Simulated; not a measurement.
CH₃NOSn⁺, that is Sn(NCO)H3 with one electron fewer, relaxed as a doublet with UKS r2SCAN-D4/def2-SVP, starting from the r2SCAN-D4/def2-SVP geometry of the neutral singlet. Force threshold 0.02 eV/Å.

In the def2 sets Sn takes a core potential; there is no spin–orbit coupling.

Start:

```xyz
7

Sn   -0.698    0.927   -0.074
N     0.286   -0.819    0.263
C     1.177   -1.623    0.157
O     2.018   -2.444    0.089
H     0.386    2.181    0.336
H    -2.050    0.849    0.959
H    -1.120    0.928   -1.729
```

| step | energy (eV) | largest force component (eV/Å) | SCF passes |
| --- | --- | --- | --- |
| 1 | -10440.1124 | 2.643 | 60 |
| 2 | -10440.2484 | 0.662 | 69 |
| 3 | -10440.3149 | 0.307 | 67 |
| 4 | -10440.3248 | 1.193 | 123 |
| 5 (rejected) | -10440.3241 | 0.880 | 110 |
| 6 | -10440.3353 | 0.266 | 104 |
| 7 | -10440.3366 | 0.188 | 60 |
| 8 | -10440.3376 | 0.082 | 61 |
| 9 | -10440.3379 | 0.163 | 64 |
| 10 | -10440.3386 | 0.102 | 103 |
| 11 | -10440.3390 | 0.115 | 62 |
| 12 | -10440.3393 | 0.102 | 61 |
| 13 | -10440.3396 | 0.064 | 62 |
| 14 | -10440.3397 | 0.027 | 109 |
| 15 | -10440.3398 | 0.032 | 106 |
| 16 | -10440.3398 | 0.015 | 97 |

Force components are those of the run's own axes.

End:

```xyz
7

Sn   -0.777    1.101   -0.039
N     0.488   -0.651    0.126
C     1.189   -1.654    0.137
O     1.857   -2.608    0.154
H     0.339    2.318    0.326
H    -2.036    0.666    1.004
H    -1.061    0.827   -1.708
```

By distances, no bond broke or formed. The bond that changes most is Sn1–N2, from 2.03 to 2.17 Å (atoms count from 1).

No frequencies were taken in this run, so the end may be a saddle point.

Hardware: 2 threads of AMD EPYC 7R13 on a shared host. Wall time 2 min.
